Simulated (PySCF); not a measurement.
Dipole moment (D) of eight silicon and germanium compounds: PBE beside B3LYP, computed with PySCF for isolated molecules in the bases named; differences from unrounded values. The eight are the first of their class met in an unordered collection, after screening for sound electronic states; none was chosen by its value, except that the dipole had to exceed 0.05 D. Each molecule has one DFT geometry for both levels.

| molecule | basis | B3LYP | PBE | difference |
|---|---|---|---|---|
| C₃H₉NSi₂, SMILES N#CCC[SiH2][SiH3] | def2-TZVP | 3.95 | 3.89 | -0.06 |
| C3H9FSi2, SMILES F[SiH2]C1([SiH3])CC1 | def2-TZVP | 2.15 | 2.10 | -0.05 |
| C₃H₈FNSi, SMILES C=C[Si@H](F)NC | def2-TZVP | 1.98 | 1.97 | -0.01 |
| CH5ClFNSi, SMILES C([Si@@H](Cl)F)N | def2-TZVP | 1.51 | ___ | ___ |
| CH8ClFSi3, SMILES C[Si@H](Cl)[Si@@H](F)[SiH3] | def2-TZVP | 0.84 | 0.90 | 0.06 |
| C2H7FO2Si, SMILES C[C@@H](O)[Si@@H](O)F | def2-TZVP | 1.89 | 1.75 | -0.13 |
| trifluorosilylmethanol (CH₃F₃OSi), SMILES OC[Si](F)(F)F | def2-TZVP | 1.84 | ___ | ___ |
| C2H8OSi2, SMILES [SiH3]O[SiH2]C=C | def2-TZVP | 0.46 | ___ | ___ |

Question: What belongs in the gaps? (Estimate from the structure and the level; the computed values follow.)

Answer: 
- trifluorosilylmethanol (CH₃F₃OSi), SMILES OC[Si](F)(F)F, PBE: 1.79
- trifluorosilylmethanol (CH₃F₃OSi), SMILES OC[Si](F)(F)F, difference: -0.05
- C2H8OSi2, SMILES [SiH3]O[SiH2]C=C, PBE: 0.51
- C2H8OSi2, SMILES [SiH3]O[SiH2]C=C, difference: 0.05
- CH5ClFNSi, SMILES C([Si@@H](Cl)F)N, PBE: 1.52
- CH5ClFNSi, SMILES C([Si@@H](Cl)F)N, difference: 0.01

PBE lies below B3LYP in 5 and above it in 3 of the eight; the mean signed difference is -0.02 and the largest -0.13 D.
